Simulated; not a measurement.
Ligand exchange: GeCl4 + C2H2ClGa → GeHCl3 + C2HCl2Ga

Species: GeCl4 (germanium tetrachloride) `[Cl][Ge]([Cl])([Cl])[Cl]`, singlet; C2H2ClGa `C#[C][GaH][Cl]`, singlet; GeHCl3 `[Cl][GeH]([Cl])[Cl]`, singlet; C2HCl2Ga `C#[C][Ga]([Cl])[Cl]`, singlet. The partners trade Cl for H: Ge–Cl and Ga–H bonds give way to Ge–H and Ga–Cl.

Shapes, held fixed at every level: PBE0-D4/def2-TZVP. Programs: an electronic-structure code. The zero-point and thermal change to 298 K, harmonic and unscaled (PBE0-D4/def2-TZVP), is +2.5 kJ/mol.

Estimate ΔH(298 K) of this reaction.

The highest level, CCSD(T)/def2-TZVPP, gives ΔH(298 K) = -49.1 kJ/mol; the levels span -58.5 to -42.2. The column of differences is taken from that level and isn't an error. No measured value is set beside it here. Relativity is left out for Ga, Ge. Outer-core shells of Ga, Ge are correlated, in sets that cover them unevenly. Core time is wall time times threads, on shared x86 and Arm servers, and rough.

```tsv
level	kind	ΔH(298 K) (kJ/mol)	less CCSD(T)/def2-TZVPP	core time (sum over the molecules)
HF/def2-TZVPP	Hartree–Fock	-58.5	-9.4	–
PBE-D4/def2-TZVPP	GGA	-42.2	+6.9	24 s
BHLYP-D4/def2-TZVPP	global hybrid	-48.8	+0.3	38 s
PBE0-D4/def2-TZVPP	global hybrid	-45.9	+3.2	36 s
wB97X-V/def2-TZVPP	range-separated hybrid	-46.7	+2.4	75 s
B2PLYP/def2-TZVPP	double hybrid	-49.0	+0.1	51 s
CCSD(T)/def2-SVP	coupled cluster or CI	-56.3	-7.2	38 s
CCSD(T)/def2-TZVPP	coupled cluster or CI	-49.1	0.0	9.6 min
```

Time and hardware: 32 timed runs behind this (inputs of 5 to 6 atoms) took 1.1 s to 2.7 min of wall time each (median 3.7 s), on 2 to 4 threads of Arm Neoverse V2 or Intel Xeon 6975P-C (where recorded). For example: PBE-D4/def2-TZVPP single point (4 runs), 1.1 to 4 s each; PBE0-D4/def2-TZVP vibrational analysis (4 runs), 32 s to 2.7 min each. This isn't a like-for-like benchmark. Some hosts were shared, and the program was a development build.
